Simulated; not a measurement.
Lr2+, configuration [Hg] 5f14 6p5.5 7s1 6d0.5 (fractional occupations, a model configuration). All-electron calculation, Dirac Kohn-Sham, XLYP, spin-unpolarised, spherical densities, point nucleus; open shells are shared between the two j in proportion to 2j + 1. Program: a radial shooting solver on a logarithmic mesh with Libxc functionals.

Unscreened Slater integrals over Kohn-Sham orbitals (hartree). Large and small components are both included. Empty in this configuration: 7p1/2.

\begin{tabular}{lr}
integral & value \\ \hline
F0(6d5/2,6d5/2) & 0.36954 \\
F2(6d5/2,6d5/2) & 0.19434 \\
F4(6d5/2,6d5/2) & 0.12821 \\
F0(6d5/2,6d3/2) & 0.37994 \\
F2(6d5/2,6d3/2) & 0.19921 \\
G2(6d5/2,6d3/2) & 0.19859 \\
G4(6d5/2,6d3/2) & 0.13107 \\
F0(6d5/2,7s1/2) & 0.32845 \\
G2(6d5/2,7s1/2) & 0.13796 \\
F0(6d5/2,5f7/2) & 0.46588 \\
F2(6d5/2,5f7/2) & 0.13252 \\
F4(6d5/2,5f7/2) & 0.066076 \\
G1(6d5/2,5f7/2) & 0.064026 \\
G3(6d5/2,5f7/2) & 0.049335 \\
G5(6d5/2,5f7/2) & 0.037476 \\
F0(6d5/2,7p1/2) & 0.29117 \\
G3(6d5/2,7p1/2) & 0.080661 \\
F0(6d3/2,6d3/2) & 0.39148 \\
F2(6d3/2,6d3/2) & 0.20571 \\
F0(6d3/2,7s1/2) & 0.33468 \\
G2(6d3/2,7s1/2) & 0.12903 \\
F0(6d3/2,5f7/2) & 0.49064 \\
F2(6d3/2,5f7/2) & 0.14853 \\
G3(6d3/2,5f7/2) & 0.059130 \\
G5(6d3/2,5f7/2) & 0.044618 \\
F0(6d3/2,7p1/2) & 0.29520 \\
G1(6d3/2,7p1/2) & 0.10384 \\
F0(7s1/2,7s1/2) & 0.30408 \\
F0(7s1/2,5f7/2) & 0.38387 \\
G3(7s1/2,5f7/2) & 0.021544 \\
F0(7s1/2,7p1/2) & 0.27589 \\
G1(7s1/2,7p1/2) & 0.18193 \\
F0(5f7/2,5f7/2) & 0.91106 \\
F2(5f7/2,5f7/2) & 0.45025 \\
F4(5f7/2,5f7/2) & 0.29401 \\
F6(5f7/2,5f7/2) & 0.21600 \\
F0(5f7/2,7p1/2) & 0.32746 \\
G4(5f7/2,7p1/2) & 0.013955 \\
F0(7p1/2,7p1/2) & 0.25586 \\
\end{tabular}

Cost: the calculation behind this took 0.28 s of wall time on one thread (processor not recorded).
